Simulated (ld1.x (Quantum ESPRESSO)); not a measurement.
Configuration tests for Co (Z = 27) (ultrasoft)

* Element: cobalt (Co)
* Generator: ld1.x (Quantum ESPRESSO) 7.5
* Type: ultrasoft
* Functional: BLYP
* Relativity: scalar-relativistic
* Frozen core: [Ne] 3s2
* Valence charge: 15
* Reference configuration: 3p6 3d7 4s1.5 4p0.5
* Partial waves: 4s (bound): rcut 1.80, rcutus 2.25 bohr; 4s channel at 0.05 Ry: rcut 1.80, rcutus 2.25 bohr; 3p (bound): rcut 1.25, rcutus 1.40 bohr; 4p (bound): rcut 1.25, rcutus 1.40 bohr; 3d (bound): rcut 1.50, rcutus 1.75 bohr; 3d channel at 1.95 Ry: rcut 1.50, rcutus 1.75 bohr
* Local potential: all-electron potential smoothed inside 1.15 bohr (lloc = -1)
* Core correction: a·sin(br)/r model core inside 0.85 bohr
* Augmentation charge: built from norm-conserving waves at rcut, not smoothed further

Energies are relative to the spin-unpolarised reference configuration 3p6 3d7 4s1.5 4p0.5; without spin polarisation the order of configurations can differ from experiment. Not all tests gave a result: test run stopped at test 5 of 7 (negative rho).

Its overlap operator is not positive definite in a basis up to 400 Ry (lowest eigenvalue p -4.04), so the file is unfit for use: the generalised eigenproblem breaks down once the basis is large enough, and its test numbers describe a broken file.

```json
{"valence configuration": "3p6 3d7 4s2 4p0", "charge": "0", "ΔE all-electron (eV)": "-2.138", "error AE − PS (meV)": "+293"}
{"valence configuration": "3p6 3d7 4s1 4p0", "charge": "+1", "ΔE all-electron (eV)": "6.906", "error AE − PS (meV)": "+293"}
{"valence configuration": "3p6 3d7 4s0 4p0", "charge": "+2", "ΔE all-electron (eV)": "23.880", "error AE − PS (meV)": "+276"}
{"valence configuration": "3p6 3d8 4s1 4p0", "charge": "0", "ΔE all-electron (eV)": "-3.287", "error AE − PS (meV)": "+60"}
```

A Bessel basis up to 400 Ry misses an occupied level by 0.73 Ry, so cutoffs and ghosts were not judged.  The potential misses its own reference levels by up to 0.5 eV.

Timing: the calculation behind this needed 1.8 s of wall time on one thread (processor not recorded).
